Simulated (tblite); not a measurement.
Start geometry of `c1(sc(F)[c]c1O)O` [radical] from a force field or distance geometry (Å):
```
atom  x, y, z in Å
O1    -0.9929    1.6811   -0.1216
C2    -0.1490    0.5689   -0.0659
C3     1.2138    0.6808   -0.0156
C4     1.9081   -0.4748    0.0339
F5     3.2807   -0.5071    0.0927
S6     0.6152   -1.7982    0.0452
C7    -0.6209   -0.7054   -0.0311
O8    -1.9577   -1.0562   -0.0522
H9    -0.6490    2.5181   -0.5643
H10   -2.6395   -0.9026    0.6564
```

Problem. What comes out of this run: tblite 0.8.0, GFN2-xTB geometry optimisation, gas phase?

Solution. 
```
atom  x, y, z in Å
O1    -1.1468    1.5600   -0.1149
C2    -0.1991    0.5869   -0.0387
C3     1.1904    0.7360   -0.1407
C4     1.8490   -0.4125   -0.0091
F5     3.1479   -0.6460    0.0366
S6     0.7528   -1.8385    0.0871
C7    -0.5804   -0.7355    0.1669
O8    -1.8411   -1.1956    0.1630
H9    -0.7160    2.3906   -0.3471
H10   -2.4477   -0.4407    0.1744
```

The energy falls by 23.7 kcal/mol over 49 L-BFGS steps, the largest force on an atom goes from 3.68 to 0.008 eV/Å, and the atoms move by 0.283 Å rms after alignment. The bond that changes most is S6–C7 (ends: sulfur bonded to 2 C; carbon bonded to C, O and S), which lengthens by 0.080 Å. Bonds longer at the end by more than 0.005 Å: 3 of 10; shorter: 7. Among the angles that change most is C7–O8–H10, from 127.8° to 108.7°. Among the dihedrals that turn most is S6–C7–O8–H10, from 112° to -178°. Rotational constants go from 2987, 1454, 980.6 to 3079, 1504, 1011 MHz. The orientation of the end geometry is arbitrary; only internal coordinates are fixed.

Its GFN2-xTB frequencies are all real (lowest 144 cm⁻¹).

One conformer stands for the species.

These are computed values.

Wall times with 10 atoms in the input: GFN2-xTB geometry optimisation, 0.29 s; GFN2-xTB harmonic vibrations run, 0.3 s. They ran on one thread of Arm Neoverse V1. Each time covers all that its run computed. The hosts were shared with other jobs.
